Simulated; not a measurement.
**One elementary step**

Start structure (CH$_{6}$BCl$_{2}$N, closed shell), relaxed at PBE0-D4/def2-TZVP:

```
11
angstrom
B -0.1969 -0.5352 -0.1853
C 1.1868 0.0600 -0.6805
Cl -1.4545 -0.7253 -1.5330
Cl -0.0272 -2.0710 0.8376
H -1.0944 1.3932 0.3710
N -0.9101 0.5081 0.8364
H 1.0625 1.0033 -1.2232
H 1.8868 0.2258 0.1455
H 1.6649 -0.6415 -1.3669
H -0.3226 0.6674 1.6510
H -1.7952 0.1150 1.1472
```

The step: CH₃BCl₂ ([CH3][B]([Cl])[Cl]) + NH₃ → BNH₂Cl₂ ([NH2][B]([Cl])[Cl]) + CH₄; bonds formed: C2–H5; dative contacts that become bonds: B1–N6; bonds broken: B1–C2, H5–N6. Program: an electronic-structure code. Basis: def2-TZVPP and def2-QZVPP. Cores are frozen in the correlated methods. Extrapolation: Hartree–Fock as exp(−7.88 √X), correlation as X^−2.97. Energies below are by CCSD(T) at an estimated basis limit (MP2 extrapolated from triple and quadruple zeta, plus CCSD(T) − MP2 in triple zeta).

(1) What are the electronic barrier and the energy of the step, from the start structure to the end structure? (To be estimated.)

No T1 diagnostic of these runs exceeds 0.010. The end structure is not quite a true minimum (one mode of 35i cm⁻¹).

Answers

(1) By the calculation: Barrier 219.5 kJ/mol; step energy -16.7 kJ/mol (downhill); reverse barrier, their difference, 236.2 kJ/mol. Barrier and step energy count from the start structure, the reverse barrier from the end structure.

The saddle point: One imaginary mode of 1366i cm⁻¹.
```
 pair  start (Å)  saddle (Å)  end (Å)
B1–N6       1.63        1.54     1.38
C2–H5       2.84        1.34     1.09
B1–C2       1.59        1.84     3.69
H5–N6       1.02        1.37     3.15
```

Zero-point energy (harmonic, PBE0-D4): ZPE is 221.9 kJ/mol at the start and 202.9 kJ/mol at the saddle, so the barrier goes from 219.5 to 200.5 kJ/mol.

First-order rate constant out of the start structure at 898 K by transition-state theory, with harmonic vibrational free energies alone and no tunnelling: ΔA‡ = 201.3 kJ/mol, so k = (kB T/h) exp(−ΔA‡/kB T) ≈ 10^2 s⁻¹ (an order of magnitude at best: rotation, the number of equivalent paths and anharmonicity are left out).

The step is the kind of exchange with an N–H group that builds nitride films in atomic layer and chemical vapour deposition.

Labels in which every atom is bracketed show which atoms are joined, not bond orders.

For scale, one of the runs: CCSD(T)/def2-TZVPP, 261 basis functions, launched by `dft run in.yaml --threads 8 --pin off --events-out ev --progress --plain --max-ram 19148MiB`. Time: 63 s of wall clock on 8 CPU threads of an Intel Xeon Platinum 8375C; the host was shared. Peak host memory: 6.2 GiB.
